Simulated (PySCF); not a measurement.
A series of related molecules.

All values: wB97X-D/def2-SVPD (PySCF) at PBE0-D3(BJ)/def2-SVP geometries, gas phase, one conformer each. Core orbitals are frozen in the response; Δα² is half the sum of the squared differences of the principal polarisabilities. The calculation is non-relativistic, for arsenic too.

Question: Rank by HOMO–LUMO gap, lowest first.
A. `CC#C[BH2-][AsH3+]`
B. `CB(C)[BH2-][AsH3+]`
C. `FC[BH2-][AsH3+]`
D. `N#CC[BH2-][AsH3+]`

Answer: A (9.92 eV), B (10.23 eV), C (11.63 eV), D (11.78 eV).

Question: Rank by polarisability anisotropy Δα, highest first.
A. `[CH3:1][O:2][CH2:3][BH2-:4][AsH3+:5]` with C1–O2–C3–B4 178°, O2–C3–B4–As5 175°
B. `CC#C[BH2-][AsH3+]`
C. `[F:1][CH2:2][BH2-:3][AsH3+:4]` with F1–C2–B3–As4 44°
D. `[CH3:1][B:2]([CH3:3])[BH2-:4][AsH3+:5]` with C1–B2–B4–As5 -174°

Answer: B (6.88 Å³), D (4.92 Å³), A (4.51 Å³), C (2.64 Å³).

Question: Rank by HOMO energy, lowest first.
A. `[BH2-]([AsH3+])C#CC`
B. `C(C#N)[BH2-][AsH3+]`
C. `[AsH3+][BH2-]CF`
D. `COC[BH2-][AsH3+]`

Answer: B (-10.38 eV), C (-10.14 eV), D (-8.81 eV), A (-8.50 eV).

All values together:

| SMILES | formula | μ (D) | HOMO (eV) | LUMO (eV) | α (Å³) | Δα (Å³) | electrons | α per electron (Å³) | ΔSCF removal energy (eV) |
| --- | --- | --- | --- | --- | --- | --- | --- | --- | --- |
| COC[BH2-][AsH3+] | C2H10AsBO | 4.71 | -8.81 | 1.42 | 12.18 | 4.51 | 68 | 0.179 | 9.12 |
| CC#C[BH2-][AsH3+] | C3H8AsB | 3.90 | -8.50 | 1.41 | 13.16 | 6.88 | 64 | 0.206 | 8.71 |
| CB(C)[BH2-][AsH3+] | C2H11AsB2 | 3.57 | -8.73 | 1.49 | 13.53 | 4.92 | 66 | 0.205 | 8.78 |
| FC[BH2-][AsH3+] | CH7AsBF | 3.37 | -10.14 | 1.49 | 9.42 | 2.64 | 60 | 0.157 | 10.51 |
| N#CC[BH2-][AsH3+] | C2H7AsBN | 4.28 | -10.38 | 1.40 | 11.17 | 2.79 | 64 | 0.175 | 10.64 |

Conformers: `[CH3:1][O:2][CH2:3][BH2-:4][AsH3+:5]` with C1–O2–C3–B4 178°, O2–C3–B4–As5 175°; `[CH3:1][B:2]([CH3:3])[BH2-:4][AsH3+:5]` with C1–B2–B4–As5 -174°; `[F:1][CH2:2][BH2-:3][AsH3+:4]` with F1–C2–B3–As4 44°; `[N:1]#[C:2][CH2:3][BH2-:4][AsH3+:5]` with C2–C3–B4–As5 45°.

By how much does the ΔSCF value exceed −ε(HOMO) over the species that have both?

By 0.04 to 0.37 eV, 0.24 eV on average, over 5 species.

Run times: 5 timed runs behind this (TDDFT wB97X-D/def2-SVPD; inputs of 11 to 16 atoms) took 77 s to 2.6 min of wall time each (median 93 s), on one thread of Arm Neoverse V1 or Arm Neoverse V2 (where recorded). Some hosts were shared with other jobs, which can slow a run.
